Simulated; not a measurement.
H4AlBN, SMILES `[BH2][Al-][NH2]` (lower singlet) (charge -1, multiplicity 1). This singlet lies 0.25 eV below the relaxed triplet at the level frozen-core SC-NEVPT2@CASSCF(2e,2o)/aug-cc-pVTZ.

Z-matrix (Å, degrees):
```
Al
N 1 1.8245
H 2 1.0068 1 124.52
H 2 1.0092 3 110.29 1 179.93
B 1 2.0572 2 128.24 3 179.93
H 5 1.2191 1 118.93 2 108.80
H 5 1.2193 6 112.19 1 -145.06
```
Charge -1, spin multiplicity 1.

The restricted HF start is unstable towards unrestricted orbitals.

Question: Give the natural occupations of the active orbitals, the CASSCF energy and the corrected energy for frozen-core SC-NEVPT2@CASSCF(2e,2o)/aug-cc-pVTZ // PBE0-D3(BJ)/def2-TZVPD.

Answer: 
```
Quantity                    Value
-------------------  ------------
natural occupations    1.82, 0.18
CASSCF energy        -323.3986 Ha
corrected energy     -323.8105 Ha
```
